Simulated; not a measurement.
Ideal-gas functions of `O[SiH]1BN1` at 600 K and 1 bar, from a frequency run at PBE0-D4/def2-TZVP.

Molar mass 72.94 g/mol, point group C1 (symmetry number 1), electronic degeneracy 1, moments of inertia 30.157, 113.752, 116.378 u Å². Harmonic wavenumbers (cm⁻¹, unscaled): 226, 266, 285, 570, 625, 673, 722, 795, 857, 867, 892, 979, 1084, 1326, 2211, 2692, 3568, 3918.

Use S(trans) = R[1.5 ln M + 2.5 ln T − 1.1517]; rotational temperatures θ = 24.2544 K / I; S(rot) = R[ln(√π/σ · √(T³/θAθBθC)) + 1.5]; for each mode x = 1.438777 ν̃/T, S = R[x/(eˣ − 1) − ln(1 − e⁻ˣ)] and H = RT x/(eˣ − 1); 1 cm⁻¹ = 0.0119627 kJ/mol; R = 8.31446 J/(mol·K).

By hand: the entropy, in J/(mol·K).

Translation 176.9. Rotation: θ = 0.8043, 0.2132, 0.2084 K, giving 110.9. Vibration, mode by mode: 13.51, 12.19, 11.64, 6.33, 5.69, 5.18, 4.72, 4.10, 3.65, 3.58, 3.42, 2.90, 2.38, 1.50, 0.26, 0.10, 0.02, 0.01, in all 81.2. Electronic 0.0. Sum 369.0 J/(mol·K).

By hand: H − E and G − E in kJ/mol, counted from the electronic energy.

Zero-point energy ½ × 22556 × 0.0119627 = 134.9; thermal vibration 28.4; translation, rotation and pV give 4 RT = 20.0. H − E = 183.3 kJ/mol, and G − E = 183.3 − 600 × 369.0/1000 = -38.1 kJ/mol.

Vibration gives 22 % of the entropy. The sum counts one conformer and one mirror image; others add a mixing term.

Wall times of runs on this molecule (8 atoms): PBE0-D4/def2-TZVP relaxation, 23 s; PBE0-D4/def2-TZVP vibrational analysis, 74 s. They ran on 2 threads of AMD EPYC 7B13. The hosts were shared with other jobs. The program was a development build.
